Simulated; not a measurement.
Ligand exchange: C2H9FSi2 + C4H5F → C2H10Si2 + C4H4F2

Species: C2H9FSi2 `CC[SiH](F)[SiH3]`, singlet; C4H5F `FC1C=CC1`, singlet; C2H10Si2 `CC[SiH2][SiH3]`, singlet; C4H4F2 `FC1C=CC1F`, singlet. The partners trade F for H: Si–F and C–H bonds give way to Si–H and C–F.

Shapes, held fixed at every level: PBE0-D4/def2-TZVP. Flexible molecules stand in one conformer, not always the lowest. Programs: an electronic-structure code. The zero-point and thermal change to 298 K, harmonic and unscaled (PBE0-D4/def2-TZVP), is -6.7 kJ/mol.

| level | kind | ΔH(298 K) (kJ/mol) | less CCSD(T)/CBS estimate |
| --- | --- | --- | --- |
| PBE-D4/def2-TZVPP | GGA | +174.9 | -18.6 |
| r2SCAN-D4/def2-TZVPP | meta-GGA | +185.5 | -8.0 |
| BHLYP-D4/def2-TZVPP | global hybrid | +191.0 | -2.5 |
| wB97M-V/def2-TZVPP | range-separated hybrid | +186.0 | -7.5 |
| MP2/def2-SVP | perturbation theory | +174.8 | -18.7 |
| CCSD(T)/def2-TZVPP | coupled cluster or CI | +187.7 | -5.8 |
| CCSD(T)/CBS estimate | coupled cluster or CI | +193.5 | 0.0 |

The highest level, CCSD(T)/CBS estimate, gives ΔH(298 K) = +193.5 kJ/mol; the levels span +174.8 to +193.5. The column of differences is taken from that level and isn't an error. No measured value is set beside it here. The CBS estimate extrapolates MP2 from def2-TZVPP and def2-QZVPP and adds CCSD(T) − MP2 in the triple-zeta set, cores frozen.

Timing: 28 of the runs behind this (inputs of 10 to 14 atoms) took 1.8 s to 8 min of wall time each (median 6.5 s), on 2 to 4 threads of various Arm Neoverse and Intel Xeon processors (where recorded). Some hosts were shared, and the program was a development build.
